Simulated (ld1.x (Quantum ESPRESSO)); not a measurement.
Fm: RRKJ pseudisation with PBE, scalar-relativistic reference atom.

ld1.x (Quantum ESPRESSO) 7.5 input, shortened:

```
&input
   title='Fm', zed=100., rel=1, dft='PBE', iswitch=3,
   config='[Rn] 5f12 6d0 7s0 7p0'
 /
 &inputp
   pseudotype=2, tm=.false., lloc=1,
   nlcc=.false.
 /
4
6S  1  0   2.00   0.00  0.60  0.60  0.0
6D  3  2   0.00   0.00  2.10  2.10  0.0
5F  4  3  12.00   0.00  1.25  1.25  0.0
6P  2  1   6.00   0.00  2.35  2.35  0.0
 &test
   configts(1)='5f12 6s2 6p6 6d0 7s0 7p0'
 /
```

Task: Is a potential produced?

Result: No. ld1.x (Quantum ESPRESSO) 7.5 stopped with "compute_chi: n is too large": the Bessel-function wave could not be built (negative determinant in compute_phi), and the routine for χ then failed on it. The 6s radius of 0.60 bohr lies inside the outermost node of the all-electron wave at 0.66 bohr.

Timing: the calculation behind this lasted 0.23 s of wall time on one thread (processor not recorded).
